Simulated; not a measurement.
Family: Si29H36 with surface Si-H replaced by Si-OH. Isolated molecules, 0 K electronic values unless said otherwise. Each species was relaxed from one start; no search for lower structures was made at this level. All members: neutral, multiplicity 1. Level: PBE0-D3(BJ)/def2-SVP // PBE-D3(BJ)/def2-SVP.  Orbital energies are measured against the vacuum level.

```tsv
species	k (number of OH groups)	HOMO (eV)
Si29H36 nanodot	0	withheld
Si29H35(OH)1 nanodot, groups spread as far apart as possible	1	-7.04
Si29H34(OH)2 nanodot, groups spread as far apart as possible	2	-7.01
Si29H32(OH)4 nanodot, groups spread as far apart as possible	4	-6.99
Si29H30(OH)6 nanodot, groups spread as far apart as possible	6	-6.80
Si29H27(OH)9 nanodot, groups spread as far apart as possible	9	-6.63
Si29H24(OH)12 nanodot, groups spread as far apart as possible	12	-6.62
```

Fit HOMO = a + b·x to the 6 complete rows by least squares, with x = k, the number of OH groups. Give a, b and the rms residual, and predict the withheld value.

Means of the 6 rows: x̄ = 5.6667, ȳ = -6.8483 eV. Σ(x − x̄)² = 89.333 and Σ(x − x̄)(y − ȳ) = 3.9133, so b = 0.044 and a = ȳ − b·x̄ = -7.098 eV. The rms residual is 0.048 eV. At x = 0 the line gives -7.10 eV, outside the range of the fitted rows. The run for Si29H36 nanodot gave -7.17 eV, so the line is off by 0.07 eV, within twice the rms residual.

Codes: unnamed code.
